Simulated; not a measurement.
A set of 12 reactions (silylene extrusion), with CCSD(T)/CBS values in kJ/mol:

| reaction | ΔE |
| --- | --- |
| `F[Si](F)([SeH])[SeH]` → `F[Si]F` + `[SeH][SeH]` | 272.0 |
| `CB[SiH2]C` → `CBC` + `[SiH2]` | 204.2 |
| `CO[Si@H](F)C#C[Si@@H](F)OC` → `C#C[SiH](F)OC` + `CO[Si]F` | 179.3 |
| `C[SiH](F)[SiH2]Cl` → `C[SiH2]Cl` + `F[SiH]` | 193.6 |
| `C[SiH2][SiH](C)Cl` → `C[SiH3]` + `C[Si]Cl` | 189.3 |
| `O=C[SiH](O)[SnH3]` → `O=[CH][SnH3]` + `O[SiH]` | 213.1 |
| `C[SiH2]C(O)(F)F` → `CC(O)(F)F` + `[SiH2]` | 221.6 |
| `N=C(O)[SiH](N)O` → `N=C(O)O` + `N[SiH]` | 300.2 |
| `OC[SiH](S)Cl` → CH₃OH + `S[Si]Cl` | 126.8 |
| `[SiH3]CN[SiH2]Cl` → `CN[SiH2]Cl` + `[SiH2]` | 221.4 |
| `OC([SiH3])BF` → `OCBF` + `[SiH2]` | 225.7 |
| `F[Si](Cl)(Cl)I` → `Cl[Si]Cl` + `FI` | 522.9 |

Gas-phase electronic energies from the program, PBE0-D4/def2-TZVP geometries. CBS: MP2 limit from def2 TZ/QZ plus the TZ coupled-cluster correction, frozen cores. This one scheme is used for every species. DFT in def2-TZVPP. B3LYP here is the variant with VWN-RPA as its local correlation; programs differ in this. Elements past krypton have def2 core potentials. For I, Se, Sn outer-core shells are correlated without core-valence functions, which leaves a few kJ/mol of doubt a bond. Scalar relativity is left out up to krypton. One conformer a species, not always the lowest.

(1) Give the mean, mean absolute and largest difference (level minus CCSD(T)/CBS, kJ/mol) for: PBE-D4, r2SCAN-D4, B3LYP-D4, B2PLYP, PBE, PBE0, B3LYP, HF/def2-TZVPP, CCSD/def2-TZVPP, CCSD(T)/def2-TZVPP, MP2/def2-QZVPP, SCS-MP2/def2-QZVPP, HF/CBS(def2), CCSD/CBS(def2). (An estimate is asked.)

The largest T1 diagnostic in the set is 0.016, for `O[SiH]` (customary mark 0.02).

CCSD(T)/CBS is a level of theory with its own doubt, and the functionals carry their triple-zeta basis error, so these figures describe this set and don't rank the functionals.

## Answers

(1) The calculation gave: 
| level | mean | mean absolute | largest |
| --- | --- | --- | --- |
| PBE-D4 | -4.1 | 12.4 | -35.5 |
| r2SCAN-D4 | 15.1 | 15.3 | 22.9 |
| B3LYP-D4 | -9.8 | 9.9 | -29.4 |
| B2PLYP | -11.3 | 11.3 | -21.1 |
| PBE | -14.3 | 14.9 | -48.2 |
| PBE0 | -0.5 | 7.7 | -21.7 |
| B3LYP | -26.1 | 26.1 | -50.4 |
| HF/def2-TZVPP | -18.2 | 18.8 | -31.4 |
| CCSD/def2-TZVPP | -9.5 | 9.5 | -15.2 |
| CCSD(T)/def2-TZVPP | -6.7 | 6.7 | -10.6 |
| MP2/def2-QZVPP | 15.8 | 15.8 | 36.9 |
| SCS-MP2/def2-QZVPP | 3.1 | 3.8 | 11.6 |
| HF/CBS(def2) | -18.7 | 18.9 | -30.4 |
| CCSD/CBS(def2) | -2.8 | 3.1 | -6.3 |

Wall times of runs on species here (2 to 18 atoms): PBE-D4/def2-TZVPP single point (33 runs), 0.3 to 20 s each on 2 to 4 threads, plus one NVIDIA H100 GPU for 2 of the runs; r2SCAN-D4/def2-TZVPP single point (33 runs), 0.55 to 61 s each on 2 to 4 threads, plus one NVIDIA H100 GPU for 2 of the runs; MP2/def2-QZVPP single point (22 runs), 3.1 to 50 s each on 2 to 4 threads, plus one NVIDIA H100 GPU for 2 of the runs; PBE0-D4/def2-TZVP vibrational analysis (23 runs), 0.9 s to 3.2 min each on 2 to 4 threads. They ran on various AMD EPYC, Arm Neoverse and Intel Xeon processors (where recorded). Some hosts and some GPUs were shared, and the program was a development build.
